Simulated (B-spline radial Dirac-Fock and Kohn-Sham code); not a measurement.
# Compton profile of Ra²⁺

System: radium as Ra²⁺, configuration 1s2 2s2 2p6 3s2 3p6 3d10 4s2 4p6 4d10 4f14 5s2 5p6 5d10 6s2 6p6, inside a Watson sphere of charge -2 and radius 2.7 Å (a model of the Madelung potential; inside it an electron's potential energy is raised by 10.7 eV).

The run's input, task.json:

```json
{"items": [{
  "Z": 88,
  "q": 2,
  "cfg": [[1, 0, 2], [2, 0, 2], [2, 1, 6], [3, 0, 2], [3, 1, 6], [3, 2, 10], [4, 0, 2], [4, 1, 6], [4, 2, 10], [4, 3, 14], [5, 0, 2], [5, 1, 6], [5, 2, 10], [6, 0, 2], [6, 1, 6]],
  "A": 226,
  "rrms": 5.7211,
  "watson": [-2, 2.7],
  "do": ["scatter"],
  "s": [0.0, 0.05, 0.1, 0.15, 0.2, 0.25, 0.3, 0.35, 0.4, 0.45, 0.5, 0.6, 0.7, 0.8, 0.9, 1.0, 1.1, 1.2, 1.4, 1.6, 1.8, 2.0, 2.5, 3.0, 3.5, 4.0, 5.0, 6.0],
  "pz": [0, 0.1, 0.2, 0.3, 0.4, 0.5, 0.6, 0.8, 1.0, 1.2, 1.4, 1.6, 1.8, 2.0, 2.5, 3.0, 4.0, 5.0, 7.0, 10.0, 15.0, 20.0, 30.0, 40.0, 60.0, 100.0],
  "hv_scatter": [5000, 8047.8, 20000, 30000, 100000, 200000, 500000, 1000000]
}]}
```

Run with: `python xray_run.py task.json out`

The computed values come from an atomic code on a B-spline grid: the impulse approximation on relativistic Hartree-Fock (Dirac-Fock) wave functions, averaged over the configuration. pz is in atomic units of momentum; subshell profiles are per electron, for a selection of subshells; open shells are spread over both j values by their weights.

```
 pz   J total   J 3p3/2   J 3d3/2   J 4d3/2   J 6p3/2
  0     10.46    0.0401    0.0258    0.0635     0.504
0.1     10.43    0.0401    0.0258    0.0635     0.504
0.2     10.33    0.0401    0.0258    0.0635     0.502
0.3     10.16    0.0401    0.0258    0.0635     0.493
0.4     9.898    0.0401    0.0258    0.0635     0.475
0.5     9.550    0.0401    0.0258    0.0635     0.443
0.6     9.133    0.0401    0.0258    0.0635     0.399
0.8     8.196    0.0401    0.0258    0.0635     0.289
  1     7.313    0.0401    0.0258    0.0635     0.180
1.2     6.616    0.0401    0.0258    0.0635     0.100
1.4     6.112    0.0401    0.0258    0.0635    0.0528
1.6     5.740    0.0401    0.0258    0.0635    0.0308
1.8     5.430    0.0401    0.0258    0.0634    0.0231
  2     5.138    0.0400    0.0258    0.0633    0.0215
2.5     4.404    0.0399    0.0258    0.0630    0.0201
  3     3.733    0.0397    0.0258    0.0621    0.0140
  4     2.856    0.0390    0.0258    0.0584   0.00382
  5     2.405    0.0377    0.0257    0.0513   0.00183
  7     1.742    0.0332    0.0253    0.0315   0.00137
 10     1.016    0.0228    0.0235   0.00958  0.000256
 15    0.5011   0.00796    0.0172   0.00240  0.000152
 20    0.2853   0.00251    0.0101   0.00220  5.18e-05
 30    0.1135   0.00168   0.00263  0.000801  1.14e-05
 40   0.05406   0.00117  0.000638  0.000205  9.31e-06
 60   0.01762  0.000287  5.10e-05  1.62e-05  2.44e-06
100  0.004031  1.92e-05  1.23e-06    < 1e-6    < 1e-6
```

J(0) = 10.46. The 6p3/2 subshell gives the largest part, 19 %.

Mean momentum ⟨p⟩ by subshell (a.u.): 1s1/2 102, 2s1/2 36.5, 2p1/2 47.5, 2p3/2 39.2, 3s1/2 18.2, 3p1/2 21.7, 3p3/2 19.2, 3d3/2 23.1, 3d5/2 22.3, 4s1/2 9.64, 4p1/2 10.9, 4p3/2 9.82, 4d3/2 11.0, 4d5/2 10.7, 4f5/2 11.5, 4f7/2 11.4, 5s1/2 4.61, 5p1/2 4.94, 5p3/2 4.46, 5d3/2 4.41, 5d5/2 4.27, 6s1/2 1.84, 6p1/2 1.87, 6p3/2 1.64.
